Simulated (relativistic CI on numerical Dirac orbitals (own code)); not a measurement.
# Slater and spin-orbit integrals, Lv111+

These numbers are calculated, not measured: Dirac-Coulomb-Breit CI, separate exchange-only KLI orbitals for each configuration, model QED (radiative potential, 1s self-energy scaled to tabulated hydrogen-like ionisation energies up to Z = 110 and extrapolated), unscaled Slater integrals (own radial code, finite nucleus).

Slater integrals F^k, G^k are unscaled and averaged over j, outside the closed core 1s2; ζ comes from projecting the Hamiltonian with its Breit term on Σ l·s of the shell.

- 2s2 2p: ζ(2p) = 7.5685e+07 cm⁻¹; <r>(2p) = 0.03654, <r^2>(2p) = 0.001702 (bohr units).
- 2s 2p2: F^2(2p,2p) = 2.3834e+06, G^1(2s,2p) = 2.8014e+06, ζ(2p) = 7.5724e+07 cm⁻¹; <r>(2s) = 0.03647, <r^2>(2s) = 0.001649, <r>(2p) = 0.03654, <r^2>(2p) = 0.001702 (bohr units).
- 2p3: F^2(2p,2p) = 2.3822e+06, ζ(2p) = 7.5766e+07 cm⁻¹; <r>(2p) = 0.03656, <r^2>(2p) = 0.001703 (bohr units).

Averages of the first 10 configurations, taken without configuration mixing, which lowers the lowest level and can move excited configurations by several eV; other configurations of the list can lie among them:

| Configuration | Parity | States | Average energy above the lowest level (eV) |
| --- | --- | --- | --- |
| 2s2 2p | odd | 6 | 9376.7 |
| 2s 2p2 | even | 30 | 19105.1 |
| 2p3 | odd | 20 | 28959.2 |
| 2s2 3s | even | 2 | 34656.8 |
| 2s2 3p | odd | 6 | 37556.7 |
| 2s2 3d | even | 10 | 39508.0 |
| 2p2 3s | even | 30 | 54179.5 |
| 2s 2p 3s | odd | 24 | 44355.1 |
| 2p2 3p | odd | 90 | 57045.2 |
| 2s2 4s | even | 2 | 46109.8 |

Timing: the run behind this took 0.42 s of wall time on one thread (processor not recorded).
